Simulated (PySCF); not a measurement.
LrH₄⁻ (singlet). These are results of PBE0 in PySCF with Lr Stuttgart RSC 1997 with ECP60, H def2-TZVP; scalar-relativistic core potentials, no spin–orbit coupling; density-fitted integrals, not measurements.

Harmonic bands of its minimum:

```csv
ω (cm⁻¹),"IR (km/mol, summed over degenerate members)",degeneracy
481,1126,3
541,0.0,2
1275,3156,3
1388,0.0,1
```

The central atom is Lr. Infer the point group and assign the bands.

Td. The modes span 2t2 + e + a1: 481 t2, 541 e, 1275 t2, 1388 a1. The computed geometry has Lr–H 2.030 Å (×4); H–Lr–H 109.5° (×6).

Stability towards spin polarisation was not tested. Only a few start shapes were tried, so a lower isomer may exist. The lowest empty level of this anion is unbound, so it and the gap depend on the basis. The basis has no diffuse functions, which an anion would want. Spin–orbit coupling, left out here, can matter for elements this heavy.

The PySCF run behind this (5 atoms in its input) took 36 s of wall time on 4 threads of Intel Xeon Platinum 8259CL (Skylake/Cascade Lake). The host was shared, so the time is rough.
